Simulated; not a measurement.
CI₃, SMILES I[C+](I)I, charge +1.

Geometry optimised at PBE0-D3(BJ)/def2-SVP. The def2 effective core potentials stand for the cores of I; spin–orbit coupling is left out.

Two levels are set side by side: PBE/def2-TZVPD and PBE0/def2-TZVPD. Energy differences of separate SCF runs at the same geometry; the states with an electron removed or added have multiplicity 2 and 2. Differences are taken from unrounded values.

```
quantity                            PBE0
---------------------------------  -----
vertical ionisation energy (eV)    14.19
vertical electron affinity (eV)     7.48
vertical singlet–triplet gap (eV)   1.63
```

Question: What does PBE give, and how far is it from PBE0? (Estimate from the structure and the level; the computed values follow.)

Answer: 
```csv
quantity,PBE,PBE minus PBE0
vertical ionisation energy (eV),13.76,-0.43
vertical electron affinity (eV),7.11,-0.37
vertical singlet–triplet gap (eV),1.59,-0.04
```
